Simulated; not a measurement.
Isomers of C$_{8}$H$_{16}$F$_{4}$HfO$_{2}$ (singlet), relaxed with r2SCAN-D4/def2-SVP; total energies from the program at PBE0-D4/def2-TZVP.

```tsv
isomer	description	energy (Eh)
A	cis-Hf(THF)2F4 (C8H16F4HfO2)	-912.14687
B	point group not assigned; 6 × C–C 1.52 to 1.53 Å; 4 × C–O 1.46 Å; 4 × F–Hf 1.96 to 1.97 Å; 2 × Hf–O 2.25 to 2.26 Å; 16 × C–H 1.10 Å	-912.13622
```

In the def2 sets Hf takes a core potential; there is no spin–orbit coupling. Single mean-field runs in def2-TZVP are fitted with def2-universal-jkfit.

Task: Work out the relative energies (1 Eh = 2625.5 kJ/mol) and the Boltzmann populations at 800 K from electronic energies alone (R = 8.314 J/mol/K).

Result: ΔE: A 0.0, B 28.0 kJ/mol. RT = 6.65 kJ/mol. Factors exp(−ΔE/RT): A 1, B 0.0148; sum 1.015. Populations: A 98.5 %, B 1.5 %. Zero-point energy, vibrational entropy and symmetry numbers are left out and can shift these; an error of 4 kJ/mol changes a ratio by a factor of 1.8. Over the other density-functional and correlated levels in def2 sets, the gap between A and B ranges from 24 to 31 kJ/mol.

Of two timed runs behind this (PBE0-D4/def2-TZVP single point; inputs of 31 atoms), the shorter took 4.9 s of wall time and the longer 5.5 s, on one NVIDIA H100 GPU, with 2 threads of AMD EPYC 7R13. The hosts and some GPUs were shared with other jobs. The program was a development build.
